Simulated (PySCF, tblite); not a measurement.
Isomers of C6H13NSi, one GFN2-xTB conformer each. Single-point energies are computed at PBE0/pcSseg-1 (PySCF, gas phase, no added dispersion term), electronic only.

```tsv
SMILES	GFN2-xTB relative energy (kcal/mol)
C=C1C[Si@@H](C)N[C@@H]1C	1.6
C=C[Si@@H]1C[C@H]1N(C)C	64.9
C=CCN1CCC[SiH2]1	1.1
C=C(C)[C@H]1CN[SiH2]C1	0.0
C#C[Si](C)(C)NCC	42.4
```

Conformers: `[CH2:1]=[C:2]1[CH2:3][Si@@H:4]([CH3:5])[NH:6][C@@H:7]1[CH3:8]` with C1–C2–C3–Si4 156°, C2–C3–Si4–C5 -111°, C3–Si4–N6–C7 16°, Si4–N6–C7–C8 90°; `[CH2:1]=[CH:2][Si@@H:3]1[CH2:4][C@H:5]1[N:6]([CH3:7])[CH3:8]` with C1–C2–Si3–C4 22°, C4–C5–N6–C7 -78°; `[CH2:1]=[CH:2][CH2:3][N:4]1[CH2:5][CH2:6][CH2:7][SiH2:8]1` with C1–C2–C3–N4 128°, C2–C3–N4–C5 -72°, C3–N4–C5–C6 162°, N4–C5–C6–C7 37°, C5–C6–C7–Si8 -37°, C6–C7–Si8–N4 23°; `[CH2:1]=[C:2]([CH3:3])[C@H:4]1[CH2:5][NH:6][SiH2:7][CH2:8]1` with C1–C2–C4–C5 -32°, C2–C4–C5–N6 85°, C4–C5–N6–Si7 25°, C5–N6–Si7–C8 -5°, N6–Si7–C8–C4 -16°; `[CH:1]#[C:2][Si:3]([CH3:4])([CH3:5])[NH:6][CH2:7][CH3:8]` with C2–Si3–N6–C7 -67°, Si3–N6–C7–C8 -151°.

**Question.** What does PBE0/pcSseg-1 give for the same structures?

**Answer.** 
| SMILES | PBE0/pcSseg-1 E (Eh) | PBE0/pcSseg-1 (kcal/mol) | GFN2-xTB (kcal/mol) | point group |
| --- | --- | --- | --- | --- |
| C=C1C[Si@@H](C)N[C@@H]1C | -580.20246 | 0.0 | 1.6 | C1 |
| C=C(C)[C@H]1CN[SiH2]C1 | -580.18155 | 13.1 | 0.0 | C1 |
| C#C[Si](C)(C)NCC | -580.17332 | 18.3 | 42.4 | C1 |
| C=CCN1CCC[SiH2]1 | -580.17178 | 19.3 | 1.1 | C1 |
| C=C[Si@@H]1C[C@H]1N(C)C | -580.10455 | 61.4 | 64.9 | C1 |

GFN2-xTB puts C=C(C)[C@H]1CN[SiH2]C1 lowest instead; measured from each level's own lowest isomer, the values differ by up to 24.1 kcal/mol (C#C[Si](C)(C)NCC: 42.4 against 18.3). As drawn, the lowest has an N–H bond, which the highest lacks; the highest has a three-membered ring, which the lowest lacks. Neighbours under 2.5 kcal/mol apart (C#C[Si](C)(C)NCC and C=CCN1CCC[SiH2]1) can change places with a better method, another conformer or zero-point energy.

**Question.** Which frontier levels, dipoles and rotational constants go with these structures?

**Answer.** 
| SMILES | HOMO (eV, PBE0/pcSseg-1) | LUMO (eV) | dipole (D) | A, B, C (MHz) |
| --- | --- | --- | --- | --- |
| C=C1C[Si@@H](C)N[C@@H]1C | -6.52 | 0.41 | 0.62 | 2717, 1317, 1062 |
| C=C(C)[C@H]1CN[SiH2]C1 | -6.38 | 0.58 | 0.99 | 2973, 1233, 1170 |
| C#C[Si](C)(C)NCC | -6.69 | 0.48 | 0.69 | 2069, 1018, 895.3 |
| C=CCN1CCC[SiH2]1 | -6.17 | 0.32 | 0.57 | 3409, 1050, 883.5 |
| C=C[Si@@H]1C[C@H]1N(C)C | -5.94 | -0.74 | 0.82 | 3398, 907.8, 856.5 |

**Question.** What happens when harmonic zero-point energies from GFN2-xTB frequencies are added?

**Answer.** 
```json
{"SMILES": "C=C1C[Si@@H](C)N[C@@H]1C", "ZPE (kcal/mol)": "110.3", "electronic (kcal/mol)": "0.0", "with ZPE (kcal/mol)": "0.0"}
{"SMILES": "C=C(C)[C@H]1CN[SiH2]C1", "ZPE (kcal/mol)": "109.7", "electronic (kcal/mol)": "13.1", "with ZPE (kcal/mol)": "12.5"}
{"SMILES": "C#C[Si](C)(C)NCC", "ZPE (kcal/mol)": "109.4", "electronic (kcal/mol)": "18.3", "with ZPE (kcal/mol)": "17.4"}
{"SMILES": "C=CCN1CCC[SiH2]1", "ZPE (kcal/mol)": "109.6", "electronic (kcal/mol)": "19.3", "with ZPE (kcal/mol)": "18.6"}
{"SMILES": "C=C[Si@@H]1C[C@H]1N(C)C", "ZPE (kcal/mol)": "108.8", "electronic (kcal/mol)": "61.4", "with ZPE (kcal/mol)": "59.9"}
```

The zero-point energies span 1.5 kcal/mol. The order is unchanged.

Wall times with 21 atoms in the input: PBE0/pcSseg-1 NMR shielding in PySCF (5 runs), 19 s to 2 min each. They ran on one thread of various AMD EPYC, Arm Neoverse and Intel Xeon processors. Each time covers all that its run computed. The hosts were shared with other jobs.
